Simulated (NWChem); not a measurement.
|  | SMILES | formula | geometry optimised at |
|---|---|---|---|
| A | [Cl][Al]([F])[F] | AlClF2 | PBE0/def2-SVP |
| B | [SH][Pb][Cl] | PbHSCl, singlet | PBE-D3(BJ)/def2-SVP |
| C | [SiH2](Cl)C(F)F | CH3ClF2Si | PBE0/def2-SVP |
| D | Cl[Se](Cl)(Cl)Cl | SeCl4 | PBE0/def2-SVP |

Task: Rank by static isotropic polarisability, lowest first, as NWChem gives it at PBE0/def2-SVPD; def2 core potentials past Kr. Flexible species stand in one conformer each, which need not be the lowest.

Result: A (34.1 bohr³), C (54.8 bohr³), B (85.0 bohr³), D (100.9 bohr³)
